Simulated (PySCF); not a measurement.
## Levels of Es⁶²⁺ from EOM-EA-GCCSD

Reference: closed-shell Es⁶³⁺, [Kr]; one electron is added. Calculated with PySCF 2.14, two-component X2C-1e with screened spin-orbit coupling, an even-tempered Gaussian basis (18 s from 5 bohr⁻², ratio 2.6; 16 p from 6.5 bohr⁻², ratio 2.6; 11 d from 6.5 bohr⁻², ratio 2.6; 5 f from 6.7 bohr⁻², ratio 2.8); frozen [Ar] 3d10; the 112 highest virtual spinors dropped; of the others 74 kept and the rest restored at second order. No Breit or QED terms. Binding energies in eV.

```csv
level,Koopmans
4d3/2,4120.9
4d5/2,4030.9
```

How does correlation move these levels?

4d3/2: second order 4122.8, EOM-CCSD 4122.7; 4d5/2: second order 4032.6, EOM-CCSD 4032.5.

For comparison, the ionisation energy of Es⁶²⁺ is 4120 ± 15 eV (theoretical estimate listed by NIST; NIST Atomic Spectra Database, ionization energies).

Run time: the PySCF run behind this needed 8.7 s of wall time on one thread of Arm Neoverse V2. The host was shared with other jobs, which can slow a run. Work shared with other runs, such as the integrals, isn't counted.
